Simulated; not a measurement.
Isoelectronic series with 46 electrons, all held in the configuration [Kr] 4d10, which need not be the ground one along the series. All-electron calculation, Dirac Kohn-Sham, BLYP, spin-unpolarised, spherical densities, point nucleus. Program: a radial shooting solver on a logarithmic mesh with Libxc functionals. Total energies (hartree) and mean radii <r> (bohr):

\begin{tabular}{lrrrr}
ion & E (hartree) & 4d5/2 & 4d3/2 & 4p3/2 \\ \hline
Pd & -5047.51045 & 1.614 & 1.575 & 1.054 \\
Sb5+ & -6478.67337 & 1.008 & 0.9970 & 0.8577 \\
Ba10+ & -8114.4306 & 0.7811 & 0.7724 & 0.7160 \\
Pm15+ & -9960.2883 & 0.6458 & 0.6381 & 0.6142 \\
Dy20+ & -12023.6873 & 0.5533 & 0.5459 & 0.5378 \\
Lu25+ & -14313.8176 & 0.4850 & 0.4778 & 0.4783 \\
Os30+ & -16841.8737 & 0.4323 & 0.4251 & 0.4305 \\
Tl35+ & -19621.5165 & 0.3901 & 0.3828 & 0.3912 \\
Rn40+ & -22669.5637 & 0.3556 & 0.3481 & 0.3583 \\
Pa45+ & -26007.0080 & 0.3267 & 0.3190 & 0.3303 \\
Cm50+ & -29660.5532 & 0.3021 & 0.2942 & 0.3062 \\
Md55+ & -33665.0181 & 0.2810 & 0.2728 & 0.2852 \\
Sg60+ & -38067.2971 & 0.2626 & 0.2542 & 0.2667 \\
Rg65+ & -42933.3179 & 0.2464 & 0.2377 & 0.2502 \\
Lv70+ & -48361.3761 & 0.2321 & 0.2231 & 0.2356 \\
\end{tabular}

Time and hardware: 15 timed runs behind this took 0.12 to 0.15 s of wall time each (median 0.13 s), on one thread (processor not recorded).
